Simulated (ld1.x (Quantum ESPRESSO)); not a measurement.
# Pseudopotential generation for beryllium (Be): TM, PBE, non-relativistic.

ld1.x (Quantum ESPRESSO) 7.5 input, shortened:

```
&input
   title='Be', zed=4., rel=0, dft='PBE', iswitch=3,
   config='[He] 2s2 2p0 3d-2'
 /
 &inputp
   pseudotype=2, tm=.true., lloc=-2, rcloc=2.35,
   nlcc=.false.
 /
3
1S  1  0   2.00   0.00  0.30  0.30  0.0
2P  2  1   0.00   0.00  4.20  4.20  0.0
3D  3  2  -2.00  -0.05  3.25  3.25  0.0
 &test
   configts(1)='1s2 2s2 2p0'
 /
```

Occupied shells without a wave of their own: 2s. They enter only through the test configuration that unscreens the potential.

All-electron outer shells of the reference configuration (PBE, non-relativistic, ld1.x):

| shell | level (eV) | outermost node (bohr) | outermost maximum (bohr) |
| --- | --- | --- | --- |
| 1s | -106.20 | – | 0.27 |
| 2s | -5.61 | 0.59 | 2.04 |
| 2p | -2.02 | – | 2.28 |

Task: Does the generator finish with these settings?

Result: Yes, a potential is produced.

Task: Tests: 1s2 2s1 2p0; 1s2 2s0 2p0; 1s2 2s1.5 2p0; 1s2 2s1 2p1; 1s2 2s0 2p2; 1s2 2s0 2p1; 1s1 2s2 2p0. Which has the largest error in its energy relative to the reference configuration, and how large is it?

Result: 1s2 2s0 2p0, with +6186 meV (all-electron minus pseudo) on +27.49 eV.

A Bessel basis up to 400 Ry misses an occupied level by 0.07 Ry, so cutoffs and ghosts were not judged. The potential misses its own reference levels by up to 1.6 eV, so it is not fit for use.

The run behind this needed 0.74 s on one thread (processor not recorded).
